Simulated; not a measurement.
Computed with an electronic-structure code on PBE0-D4/def2-TZVP structures; ΔE is electronic, products minus reactants. CCSD(T)/CBS adds triple-zeta CCSD(T) − MP2 to the extrapolated MP2 energy (def2 sets, frozen cores). This one scheme is used for every species. Functionals use def2-TZVPP. B3LYP here is the variant with VWN-RPA as its local correlation; programs differ in this. One conformer a species, not always the lowest.

Consider the substitution at a C–S bond: `CCSCS` + `NBO` → `OBNCS` + `CCS`.

```csv
level,ΔE (kcal/mol),difference from CCSD(T)/CBS
r2SCAN-D4,5.6,-0.9
PBE0-D4,5.4,-1.1
B3LYP-D4,5.1,-1.4
ωB97M-V,5.7,-0.8
PBE,5.1,-1.4
SCS-MP2/def2-TZVPP,6.4,-0.1
CCSD(T)/def2-TZVPP,5.3,-1.2
HF/def2-QZVPP,5.7,-0.8
HF/CBS(def2),5.7,-0.8
CCSD/CBS(def2),6.5,0.0
CCSD(T)/CBS,6.5,0
```

Largest T1 diagnostic among the species: 0.012.

CCSD(T)/CBS has its own doubt, a few kJ/mol and more with outer-core shells, so smaller differences from it don't rank the levels.

Wall-clock times of runs on species here: CCSD(T)/def2-TZVPP single point (4 runs), 15 s to 5.4 min each. They ran on 2 to 4 threads of various Arm Neoverse and Intel Xeon processors (where recorded). Some shared hosts; development build.
